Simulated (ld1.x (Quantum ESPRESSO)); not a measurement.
Building the TM potential for Zr (Z = 40) (PBE, scalar-relativistic).

ld1.x (Quantum ESPRESSO) 7.5 input, shortened:

```
&input
   title='Zr', zed=40., rel=1, dft='PBE', iswitch=3,
   config='[Kr] 4d2 5s2 5p0'
 /
 &inputp
   pseudotype=2, tm=.true., lloc=0,
   nlcc=.false.
 /
3
4P  2  1   6.00   0.00  1.35  1.35  0.0
4D  3  2   2.00   0.00  2.55  2.55  0.0
4S  1  0   2.00   0.00  1.40  1.40  0.0
 &test
   configts(1)='4s2 4p6 4d2 5s2 5p0'
 /
```

Occupied shells without a wave of their own: 5s. They enter only through the test configuration that unscreens the potential.

What the tests gave:

| Quantity | Value |
| --- | --- |
| Cutoffs needed | 80 Ry and 140 Ry (the cutoffs (Ry, on a coarse ladder) from which the occupation-weighted sum of valence levels, in a spherical-Bessel basis at the reference potential, stays within 10 and 1 mRy of its value at 400 Ry) |
| Ghost test | no extra level below or beside the all-electron valence levels (p, d, s, f tested) (spherical-Bessel basis up to 400 Ry, 20 bohr box) |
| Largest excitation error | -503 meV (all-electron minus pseudo) for 4s2 4p6 4d1 5s0 5p0, out of 7 test configurations |

Generation and tests took about 1.7 s on one core of a shared server CPU.
